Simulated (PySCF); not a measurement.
Deuteron quadrupole couplings in RuCp(CO)2(SnMe3)

Species: RuCp(CO)2(SnMe3), C₁₀H₁₄O₂RuSn (singlet state).
Structure used (PBE0-D3(BJ)/def2-SVP), in Å, numbered top down from 1:
```xyz
28
C10H14O2RuSn angstrom
Ru     0.6880    1.0275    0.5464
C     -0.4924   -0.0269    2.1635
C     -0.7788    1.3661    2.2186
C      0.4345    2.0594    2.5420
C      1.4658    1.0940    2.6636
C      0.8995   -0.1997    2.4197
H     -1.2144   -0.8220    1.9843
H     -1.7563    1.8232    2.0751
H      0.5398    3.1342    2.6778
H      2.5078    1.2967    2.9058
H      1.4282   -1.1502    2.4615
C      2.2484    0.7327   -0.4024
O      3.2353    0.5492   -0.9661
C      0.1416    2.2907   -0.6898
O     -0.2149    3.0924   -1.4352
Sn    -0.3772   -0.7138   -1.1375
C      0.2742   -0.4267   -3.1776
C      0.1669   -2.7193   -0.5286
C     -2.5363   -0.5463   -1.1005
H     -0.1828   -1.1820   -3.8339
H      1.3683   -0.5148   -3.2436
H     -0.0193    0.5726   -3.5306
H      1.2612   -2.8274   -0.5331
H     -0.2023   -2.9315    0.4856
H     -0.2643   -3.4593   -1.2196
H     -2.9274   -0.7356   -0.0901
H     -2.8357    0.4664   -1.4075
H     -2.9874   -1.2726   -1.7931
```

Level: PBE0/pcSseg-1 (def2-TZVP on Ru, def2-TZVP on Sn) (PySCF, non-relativistic but for the core potentials past Kr); Q(2H) = 0.00286 b; rigid geometry, the same for H and D, with no vibrational averaging.

Q: Tabulate Vzz, the asymmetry η and χzz = 234.96 MHz × Q × Vzz for every hydrogen position.

A: 
```tsv
atom	bonded to	bond length (Å)	Vzz (au)	η	χzz (kHz)
H7	C2	1.089	0.3117	0.05	209
H8	C3	1.089	0.3127	0.06	210
H9	C4	1.088	0.3130	0.06	210
H10	C5	1.089	0.3118	0.06	210
H11	C6	1.088	0.3133	0.07	211
H20	C17	1.100	0.3019	0.03	203
H21	C17	1.100	0.3004	0.04	202
H22	C17	1.100	0.3006	0.04	202
H23	C18	1.100	0.3018	0.04	203
H24	C18	1.100	0.3037	0.04	204
H25	C18	1.100	0.3011	0.04	202
H26	C19	1.100	0.3041	0.04	204
H27	C19	1.100	0.3014	0.04	203
H28	C19	1.100	0.3012	0.04	202
```

Q: A static deuteron (I = 1) shows a doublet split by (3/2)χ, (3/4)χ(1 + η) and (3/4)χ(1 − η) with the field along z, y and x of the gradient. What are these for H27?

A: With |χ| = 202.5 kHz and η = 0.039: 304, 158 and 146 kHz, to first order and without motion.

Isolated species at its PBE0-D3(BJ)/def2-SVP geometry, gas phase. Atoms past krypton carry effective core potentials; spin–orbit coupling is left out. With a basis this small, the couplings can be 20 % off.

The run behind these numbers computed NMR shieldings as well. On Intel Xeon Platinum 8375C at 2.90 GHz, 2 threads, shared host, this took 2.9 min wall, 6.5 min CPU (grids of density and orbitals included) and 3.1 GiB of memory at its peak.
